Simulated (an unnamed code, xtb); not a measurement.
PBE-D3(BJ) against B3LYP (VWN5)-D3(BJ) for C5H7N (SMILES CC1=CCN=C1), multiplicity 1. Each level is taken at its own relaxed geometries (xtb for GFN2-xTB; the unnamed code for the rest; where no basis is named, def2-TZVP; DFT functionals carry a dispersion term only where D3 is named).

The structure compared is the lowest at B3LYP (VWN5)-D3(BJ) among those that both levels reach and that pass the checks made (modes over 15 cm⁻¹, clear bonding, no singlet with degenerate open orbitals and, where defined, T1 under 0.022 for singlets or 0.03 for open shells and <S²> within 0.1 of the pure value). Its geometry at PBE-D3(BJ):

```xyz
13

C      1.9244    -0.0409    -0.1534
C      0.4384     0.0359    -0.0264
C     -0.4922    -0.9427    -0.1402
C     -1.8336    -0.3207     0.0784
N     -1.6078     1.1015     0.3292
C     -0.3236     1.2618     0.2619
H      2.2884     0.6166    -0.9587
H      2.4196     0.2899     0.7731
H      2.2583    -1.0636    -0.3716
H     -0.3133    -1.9961    -0.3519
H     -2.3779    -0.7575     0.9352
H     -2.5085    -0.4327    -0.7894
H      0.1278     2.2486     0.4138
```
Charge 0, spin multiplicity 1.

```json
[
 {"quantity": "lost C–C, C–H, C–H, C–H …; formed C–C, C–C, C–N, N–H … (bonds: 5 C–C, 4 C–H, 1 C–N, 3 H–N) (Cs) above CC1=CCN=C1 (Cs) (kcal/mol)", "GFN2-xTB": "116.4", "PBE-D3(BJ)": "96.5", "B3LYP (VWN5)-D3(BJ)": "(withheld)"},
 {"quantity": "shortest C–C bond (Å)", "GFN2-xTB": "1.344", "PBE-D3(BJ)": "1.355", "B3LYP (VWN5)-D3(BJ)": "(withheld)"},
 {"quantity": "longest C–C bond (Å)", "GFN2-xTB": "1.494", "PBE-D3(BJ)": "1.495", "B3LYP (VWN5)-D3(BJ)": "(withheld)"},
 {"quantity": "mean C–H bond (Å)", "GFN2-xTB": "1.086", "PBE-D3(BJ)": "1.099", "B3LYP (VWN5)-D3(BJ)": "(withheld)"},
 {"quantity": "shortest N–C bond (Å)", "GFN2-xTB": "1.278", "PBE-D3(BJ)": "1.296", "B3LYP (VWN5)-D3(BJ)": "(withheld)"},
 {"quantity": "longest N–C bond (Å)", "GFN2-xTB": "1.438", "PBE-D3(BJ)": "1.462", "B3LYP (VWN5)-D3(BJ)": "(withheld)"},
 {"quantity": "highest mode (cm⁻¹)", "GFN2-xTB": "3148", "PBE-D3(BJ)": "3144", "B3LYP (VWN5)-D3(BJ)": "(withheld)"},
 {"quantity": "harmonic zero-point energy (kcal/mol)", "GFN2-xTB": "66.89", "PBE-D3(BJ)": "66.32", "B3LYP (VWN5)-D3(BJ)": "(withheld)"}
]
```

Question: Estimate the withheld B3LYP (VWN5)-D3(BJ) values from the levels shown.

Answer: 
- lost C–C, C–H, C–H, C–H …; formed C–C, C–C, C–N, N–H … (bonds: 5 C–C, 4 C–H, 1 C–N, 3 H–N) (Cs) above CC1=CCN=C1 (Cs) (kcal/mol), B3LYP (VWN5)-D3(BJ): 99.3
- shortest C–C bond (Å), B3LYP (VWN5)-D3(BJ): 1.344
- longest C–C bond (Å), B3LYP (VWN5)-D3(BJ): 1.496
- mean C–H bond (Å), B3LYP (VWN5)-D3(BJ): 1.091
- shortest N–C bond (Å), B3LYP (VWN5)-D3(BJ): 1.283
- longest N–C bond (Å), B3LYP (VWN5)-D3(BJ): 1.461
- highest mode (cm⁻¹), B3LYP (VWN5)-D3(BJ): 3212
- harmonic zero-point energy (kcal/mol), B3LYP (VWN5)-D3(BJ): 68.25

PBE-D3(BJ) − B3LYP (VWN5)-D3(BJ): lost C–C, C–H, C–H, C–H …; formed C–C, C–C, C–N, N–H … (bonds: 5 C–C, 4 C–H, 1 C–N, 3 H–N) (Cs) above CC1=CCN=C1 (Cs) (kcal/mol) -2.8; shortest C–C bond (Å) +0.012; longest C–C bond (Å) -0.001; mean C–H bond (Å) +0.008; shortest N–C bond (Å) +0.013; longest N–C bond (Å) +0.001; highest mode (cm⁻¹) -68; harmonic zero-point energy (kcal/mol) -1.93.

The higher isomer in the energy row is the zwitterion [NH3+]C1=CC[C-]=C1, reached by exchanging the positions of the methyl carbon and the nitrogen and relaxing; the other rows describe CC1=CCN=C1. Energy differences are electronic, without zero-point terms. The ab initio and DFT runs are restricted. Only some starts were tried; other isomers or loose complexes may lie lower. Modes are matched by rank, not by symmetry. 

B3LYP (VWN5)-D3(BJ) is itself an approximate functional, so these are differences between two approximations. Differences are taken before rounding.
Bonds are judged by distance (1.2 times the sum of covalent radii, 1.32 for bridging hydrogen, 1.5 where pieces are held stiffly; atoms across a flat four-ring of two O, N, S or halogen bridges, and doubly bridged s-block atoms, are not joined).
